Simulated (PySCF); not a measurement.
One of the candidates below gave these computed data.

All candidates are C6H5FO.

* Rotational structure: rotational constants A, B, C: 5.683, 1.465, 1.165 GHz [GFN2-xTB]
* 13C NMR: chemical shifts (computed TMS as zero) by class: 166.1 (1 C), 159.4 (1 C), 122.2 (2 C), 119.5 (2 C) ppm [GIAO PBE0/pcSseg-1]
* Dipole: 2.12 D [PBE0/pcSseg-1]
* NMR, other nuclei: isotropic shieldings of nuclei other than C and H, by class: 215 (1 O), 301 (1 F) ppm [GIAO PBE0/pcSseg-1]
* 1H NMR: chemical shifts (computed TMS as zero) by class: 7.24 (2 H), 6.90 (2 H), 4.17 (1 H) ppm [GIAO PBE0/pcSseg-1]

Electronic properties: PySCF, gas phase, density fitting. Levels stand in brackets. The structure is a single GFN2-xTB conformer in the gas phase; no vibrational or solvent corrections. Each NMR value is the plain mean over a class of atoms that symmetry, rotation or inversion makes alike.

Question: Which candidate is it?
A. `Oc1ccc(F)cc1`
B. `Oc1ccccc1F`
C. `C#C/C=C(/F)OC=C`
D. `Oc1cccc(F)c1`

Answer: A. It is `Oc1ccc(F)cc1`. Numbering: `[OH:1][c:2]1[cH:3][cH:4][c:5]([F:6])[cH:7][cH:8]1`. Its formula, C6H5FO, gives 4 degrees of unsaturation: 1 ring and 3 π bonds in the structure found (Kekulé form). 6 carbons fall into 4 classes; from least to most shielded: aromatic C–F carbon [C5] (166.1 ppm), aromatic carbon bearing oxygen [C2] (159.4 ppm), aromatic CH carbon [C4/C7] (122.2 ppm, 2 C), aromatic CH carbon [C3/C8] (119.5 ppm, 2 C, up to 2.5 ppm apart in this geometry). Hydrogen classes from least to most shielded: 2 H on 2 aromatic CH carbons, C4/C7 (7.24 ppm), 2 H on 2 aromatic CH carbons, C3/C8 (6.90 ppm), 1 H on a phenol-type oxygen, O1 (4.17 ppm). The other shieldings belong to: 215 ppm, phenol-type oxygen [O1]; 301 ppm, aryl fluorine [F6]. The optimised geometry has point group Cs and is an asymmetric top.

The others, at the same levels:
- `C#C/C=C(/F)OC=C` fails: it has 6 carbon classes against 4; its computed 13C shifts are 174.4 (1 C), 148.0 (1 C), 102.2 (1 C), 91.9 (1 C), 79.1 (1 C), 68.9 (1 C) ppm, 1H shifts are 7.22 (1 H), 5.21 (1 H), 4.82 (1 H), 4.55 (1 H), 2.77 (1 H) ppm and rotational constant A is 3.338 GHz (against 5.683 GHz).
- `Oc1cccc(F)c1` fails: it has 6 carbon classes against 4; its computed 13C shifts are 173.6 (1 C), 164.9 (1 C), 136.7 (1 C), 115.3 (1 C), 112.1 (1 C), 105.8 (1 C) ppm, 1H shifts are 7.54 (1 H), 6.93 (1 H), 6.84 (1 H), 6.46 (1 H), 4.38 (1 H) ppm and rotational constant A is 3.776 GHz (against 5.683 GHz).
- `Oc1ccccc1F` fails: it has 6 carbon classes against 4; its computed 13C shifts are 160.0 (1 C), 152.1 (1 C), 130.5 (1 C), 124.5 (1 C), 122.3 (1 C), 121.3 (1 C) ppm, 1H shifts are 7.39 (1 H), 7.36 (1 H), 7.33 (1 H), 7.06 (1 H), 5.11 (1 H) ppm and rotational constant A is 3.344 GHz (against 5.683 GHz).

Each candidate is one conformer, not necessarily the lowest. The conformers computed, where there is a choice (atom-mapped SMILES and torsion angles):
- `[OH:1][c:2]1[cH:3][cH:4][c:5]([F:6])[cH:7][cH:8]1`: H–O1–C2–C3 0°
- `[CH:1]#[C:2]/[CH:3]=[C:4](/[F:5])[O:6][CH:7]=[CH2:8]`: C3–C4–O6–C7 180°, C4–O6–C7–C8 180°
- `[OH:1][c:2]1[cH:3][cH:4][cH:5][c:6]([F:7])[cH:8]1`: H–O1–C2–C3 180°
- `[OH:1][c:2]1[cH:3][cH:4][cH:5][cH:6][c:7]1[F:8]`: H–O1–C2–C3 180°

Run times: 5 timed runs behind this (inputs of 13 atoms) took 17 to 29 s of wall time each (median 23 s), on one thread of Arm Neoverse V1 (where recorded). Some hosts were shared with other jobs.
